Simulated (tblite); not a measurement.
A geometry optimisation, step by step.

Species: CH₁₁BNSi₃ (doublet state).
Bonds: Si1–B2, B2–C3, C3–Si4, Si4–N5, N5–Si6. Hydrogens: H7, H8, H9 on Si1; H10, H11 on C3; H12, H13 on Si4; H14 on N5; H15, H16, H17 on Si6.

Computed with GFN2-xTB (tblite), gas phase: L-BFGS steps from a force-field or distance-geometry start until the largest atomic force falls under 0.01 eV/Å. 9 of its 238 geometries are shown.

Step 0: E = -462.5266 eV, largest atomic force 2.375 eV/Å
```
atom  x, y, z in Å  |  force x, y, z in eV/Å
Si1     2.833    0.221   -0.755    0.436   0.268   0.026
B2      2.132    0.473    1.000   -0.409   0.097   0.226
C3      0.741    0.119    1.569    0.639   1.194   1.409
Si4    -0.383   -0.837    0.469   -1.848  -1.472   0.242
N5     -2.065   -0.266    0.643    0.051  -0.348  -1.277
Si6    -2.526    0.618   -0.839   -0.013   0.245   0.753
H7      4.285    0.477   -0.707    0.161  -0.114  -0.280
H8      2.312    1.213   -1.723    0.000  -0.168  -0.008
H9      2.649   -1.142   -1.284    0.067   0.050  -0.169
H10     0.205    1.058    1.867    0.438  -0.593  -0.052
H11     0.880   -0.456    2.512   -0.201   0.397  -0.366
H12    -0.036   -0.853   -0.933    0.336  -0.081  -0.212
H13    -0.394   -2.236    0.978    0.011   0.168  -0.152
H14    -2.732   -1.018    0.868    0.605   0.680  -0.064
H15    -2.332    2.067   -0.571    0.087  -0.406  -0.012
H16    -3.930    0.426   -1.187   -0.015  -0.165   0.097
H17    -1.645    0.147   -1.917   -0.344   0.249  -0.163
```

Step 30: E = -463.1547 eV, largest atomic force 0.176 eV/Å
```
atom  x, y, z in Å  |  force x, y, z in eV/Å
Si1     2.991    0.246   -0.697   -0.012  -0.024  -0.126
B2      1.940    0.657    0.835   -0.016   0.013   0.044
C3      0.678    0.145    1.528   -0.114  -0.045   0.027
Si4    -0.397   -1.076    0.470   -0.008   0.113   0.106
N5     -2.007   -0.480    0.245   -0.004   0.044   0.012
Si6    -2.614    0.690   -0.881   -0.029  -0.026  -0.038
H7      4.439    0.475   -0.593    0.042   0.039  -0.002
H8      2.421    1.187   -1.692    0.097   0.037  -0.103
H9      2.910   -1.056   -1.417    0.045   0.018   0.079
H10     0.025    0.941    1.899   -0.045   0.036  -0.021
H11     0.970   -0.403    2.428    0.086  -0.054  -0.021
H12     0.165   -1.296   -0.855   -0.011   0.003  -0.029
H13    -0.531   -2.308    1.243   -0.045  -0.166   0.036
H14    -2.624   -0.660    1.019   -0.037  -0.022   0.023
H15    -2.366    2.066   -0.431    0.025   0.012   0.004
H16    -4.058    0.453   -0.955    0.000   0.007   0.015
H17    -1.950    0.431   -2.153    0.025   0.017  -0.005
```

Step 59: E = -463.2843 eV, largest atomic force 0.045 eV/Å
```
atom  x, y, z in Å  |  force x, y, z in eV/Å
Si1     3.025    0.406   -0.806   -0.034   0.019  -0.002
B2      1.512    0.767    0.310    0.001  -0.008   0.023
C3      0.682    0.054    1.374   -0.005  -0.008   0.044
Si4    -0.548   -1.177    0.536   -0.016  -0.015   0.025
N5     -2.111   -0.459    0.331   -0.005  -0.003   0.002
Si6    -2.629    0.731   -0.818    0.013   0.032   0.022
H7      4.261    0.803   -0.101    0.009   0.011  -0.008
H8      3.046    1.150   -2.085   -0.013  -0.023   0.007
H9      3.285   -0.993   -1.231    0.020   0.004  -0.011
H10     0.075    0.699    2.019    0.013  -0.020  -0.016
H11     1.299   -0.558    2.041    0.006   0.023  -0.030
H12    -0.084   -1.601   -0.783    0.001  -0.010   0.000
H13    -0.762   -2.319    1.434    0.003   0.000   0.010
H14    -2.738   -0.587    1.109    0.013  -0.006  -0.029
H15    -2.292    2.090   -0.371    0.005  -0.004  -0.010
H16    -4.083    0.581   -0.900   -0.004   0.008  -0.018
H17    -1.945    0.425   -2.070   -0.009   0.001  -0.008
```

Step 89: E = -463.3231 eV, largest atomic force 0.109 eV/Å
```
atom  x, y, z in Å  |  force x, y, z in eV/Å
Si1     2.867    0.519   -0.867   -0.099   0.008  -0.020
B2      1.436    0.676    0.393   -0.022   0.077  -0.059
C3      0.708   -0.116    1.469   -0.003   0.027   0.009
Si4    -0.634   -1.265    0.696    0.056   0.039   0.010
N5     -2.091   -0.432    0.267    0.109  -0.004   0.008
Si6    -2.389    0.847   -0.871    0.023  -0.011  -0.001
H7      4.005    1.375   -0.487    0.026   0.056   0.034
H8      2.471    0.952   -2.227   -0.003  -0.035   0.025
H9      3.525   -0.791   -1.104    0.001  -0.039  -0.035
H10     0.210    0.472    2.246   -0.038  -0.016  -0.051
H11     1.390   -0.798    1.987   -0.022  -0.051   0.040
H12    -0.042   -1.950   -0.463   -0.087  -0.002   0.050
H13    -1.070   -2.195    1.745    0.023  -0.072  -0.006
H14    -2.916   -0.808    0.702    0.005   0.034  -0.008
H15    -1.861    2.124   -0.381    0.034  -0.039   0.031
H16    -3.849    0.901   -0.966   -0.009   0.021  -0.034
H17    -1.767    0.502   -2.149    0.006   0.007   0.007
```

Step 118: E = -463.3858 eV, largest atomic force 0.046 eV/Å
```
atom  x, y, z in Å  |  force x, y, z in eV/Å
Si1     2.539    0.651   -0.959   -0.007   0.006  -0.032
B2      1.262    0.590    0.456   -0.041   0.010  -0.018
C3      0.668   -0.258    1.565    0.009   0.019  -0.006
Si4    -0.707   -1.395    0.859   -0.023  -0.010  -0.021
N5     -1.993   -0.437    0.214    0.024   0.001  -0.007
Si6    -1.937    0.915   -0.879   -0.006   0.036  -0.009
H7      3.306    1.917   -0.988    0.002  -0.004   0.001
H8      1.856    0.555   -2.269    0.002   0.002   0.031
H9      3.619   -0.364   -1.056    0.011  -0.025  -0.021
H10     0.188    0.296    2.376   -0.001   0.020   0.033
H11     1.385   -0.943    2.030    0.011  -0.001   0.026
H12    -0.144   -2.308   -0.145    0.021  -0.015   0.009
H13    -1.294   -2.143    1.978   -0.010  -0.035  -0.008
H14    -2.896   -0.881    0.268    0.028   0.002   0.016
H15    -1.188    1.997   -0.245    0.001  -0.004   0.027
H16    -3.348    1.270   -1.055   -0.013   0.008  -0.040
H17    -1.325    0.551   -2.160   -0.008  -0.008   0.019
```

Step 148: E = -463.3985 eV, largest atomic force 0.032 eV/Å
```
atom  x, y, z in Å  |  force x, y, z in eV/Å
Si1     2.472    0.584   -0.974   -0.006   0.014   0.009
B2      1.197    0.643    0.448    0.012   0.011  -0.013
C3      0.646   -0.178    1.598   -0.001  -0.006   0.001
Si4    -0.636   -1.390    0.831   -0.012   0.009   0.006
N5     -1.942   -0.457    0.194   -0.016  -0.002   0.012
Si6    -1.923    0.930   -0.861    0.003  -0.006   0.002
H7      3.402    1.732   -0.924    0.010  -0.011  -0.011
H8      1.802    0.643   -2.290   -0.011   0.010  -0.008
H9      3.391   -0.574   -1.129    0.021  -0.009  -0.002
H10     0.113    0.369    2.380   -0.006  -0.002  -0.010
H11     1.385   -0.808    2.102    0.011  -0.012   0.000
H12     0.004   -2.240   -0.184    0.000   0.013   0.002
H13    -1.199   -2.229    1.895   -0.019   0.009   0.012
H14    -2.848   -0.883    0.301    0.028  -0.003  -0.016
H15    -1.325    2.069   -0.165   -0.010  -0.025   0.011
H16    -3.343    1.179   -1.133   -0.010  -0.002  -0.021
H17    -1.203    0.623   -2.099    0.006   0.012   0.028
```

Step 178: E = -463.4151 eV, largest atomic force 0.076 eV/Å
```
atom  x, y, z in Å  |  force x, y, z in eV/Å
Si1     2.411    0.551   -1.046    0.051   0.009  -0.055
B2      1.131    0.652    0.373   -0.031  -0.036   0.018
C3      0.650   -0.152    1.565    0.011   0.019   0.016
Si4    -0.647   -1.400    0.891   -0.011  -0.045   0.011
N5     -1.917   -0.508    0.139   -0.008  -0.001   0.022
Si6    -1.881    0.975   -0.779   -0.007   0.024  -0.019
H7      3.446    1.597   -0.915    0.006   0.010   0.014
H8      1.801    0.757   -2.377   -0.007  -0.006   0.006
H9      3.219   -0.680   -1.250   -0.012  -0.001   0.011
H10     0.143    0.402    2.358   -0.002   0.013  -0.001
H11     1.421   -0.763    2.045   -0.016   0.015  -0.001
H12     0.011   -2.343   -0.025   -0.012  -0.001  -0.018
H13    -1.238   -2.140    2.016    0.005   0.030  -0.014
H14    -2.792   -1.005    0.090    0.022   0.018  -0.002
H15    -1.631    2.118    0.103    0.000  -0.044   0.024
H16    -3.234    1.074   -1.342   -0.020  -0.013   0.020
H17    -0.900    0.877   -1.855    0.030   0.010  -0.031
```

Step 207: E = -463.4204 eV, largest atomic force 0.026 eV/Å
```
atom  x, y, z in Å  |  force x, y, z in eV/Å
Si1     2.444    0.537   -1.073   -0.016   0.004   0.018
B2      1.117    0.614    0.304    0.003   0.001   0.001
C3      0.622   -0.130    1.528    0.002  -0.010   0.011
Si4    -0.656   -1.420    0.895    0.012   0.004   0.001
N5     -1.912   -0.546    0.105    0.005   0.011   0.004
Si6    -1.882    0.984   -0.736   -0.006   0.006  -0.002
H7      3.459    1.594   -0.883    0.000   0.004   0.000
H8      1.878    0.753   -2.421    0.007  -0.012  -0.007
H9      3.268   -0.686   -1.252    0.001  -0.007  -0.009
H10     0.090    0.465    2.274   -0.013   0.007   0.002
H11     1.382   -0.704    2.064    0.025  -0.005   0.002
H12    -0.005   -2.394    0.007    0.008  -0.004  -0.004
H13    -1.242   -2.115    2.050   -0.005   0.003   0.002
H14    -2.769   -1.062    0.005   -0.009  -0.001  -0.023
H15    -1.627    2.058    0.223   -0.001   0.007   0.003
H16    -3.250    1.102   -1.262   -0.015  -0.002   0.005
H17    -0.924    0.962   -1.840    0.000  -0.005  -0.004
```

Step 237: E = -463.4235 eV, largest atomic force 0.009 eV/Å
```
atom  x, y, z in Å  |  force x, y, z in eV/Å
Si1     2.411    0.493   -1.085   -0.003   0.001  -0.002
B2      1.099    0.630    0.302    0.000   0.001   0.005
C3      0.613   -0.088    1.544    0.004   0.004   0.004
Si4    -0.627   -1.410    0.905   -0.008  -0.002  -0.004
N5     -1.844   -0.581    0.012   -0.003   0.004  -0.004
Si6    -1.889    1.016   -0.694    0.002   0.002  -0.005
H7      3.453    1.530   -0.933   -0.004  -0.003  -0.001
H8      1.840    0.683   -2.436    0.000  -0.001  -0.003
H9      3.200   -0.756   -1.243    0.007  -0.002   0.005
H10     0.060    0.510    2.272    0.000  -0.001  -0.002
H11     1.379   -0.638    2.098    0.002  -0.001   0.001
H12     0.069   -2.412    0.084    0.001  -0.003   0.000
H13    -1.254   -2.065    2.063    0.005   0.003  -0.005
H14    -2.620   -1.164   -0.253    0.002  -0.002   0.005
H15    -1.652    2.012    0.349   -0.002  -0.002   0.004
H16    -3.277    1.123   -1.171   -0.002   0.001  -0.001
H17    -0.968    1.130   -1.824   -0.001   0.000   0.003
```

Problem. Summarise the path.

Solution. The energy falls by 20.68 kcal/mol from step 0 to step 237; nine tenths of that is first reached at step 94. It rises by more than 0.2 meV at step 88. The largest force goes from 2.375 to 0.009 eV/Å. Among the bonds C3–Si4 changes most, from 1.840 to 1.922 Å; the atoms move by 1.032 Å rms after alignment.

What follows is the cost of the whole relaxation. Hardware: one thread, Arm Neoverse V2 (aarch64), shared host with 96 logical CPUs at a one-minute load of 12. Cost: 1.5 s wall.
